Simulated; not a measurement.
Q: Charge is removed step by step from the 5s1/2 level of neutral dubnium, starting from [Rn] 5f14 6d3 7s2. Level of theory: Dirac Kohn-Sham, BLYP, spin-unpolarised, spherical densities, finite nucleus; open shells are shared between the two j in proportion to 2j + 1; Fermi nuclear charge, rms radius 5.96 fm (estimated from 0.836 A^(1/3) + 0.57 fm) (a radial shooting solver on a logarithmic mesh with Libxc functionals). At the starting occupation the eigenvalue is -546.92 eV. Estimate the energy to remove one whole electron from this level, the eigenvalue at the end, and how far E(n) bends from a straight line.

A: Delta-SCF 557.23 eV; final eigenvalue -568.06 eV; the deviation from the straight line is -2.647 eV at 0.5 electron removed, the largest on the grid computed. Slater's transition state (half an electron removed) gives 557.11 eV. Integrating minus the eigenvalue over the occupation (Janak's theorem) gives 557.23 eV. The mean slope of the eigenvalue, de/dn, is 21.1 eV per electron.

Timing: 5 timed runs behind this needed 0.23 to 0.24 s of wall time each (median 0.23 s), on one thread (processor not recorded).
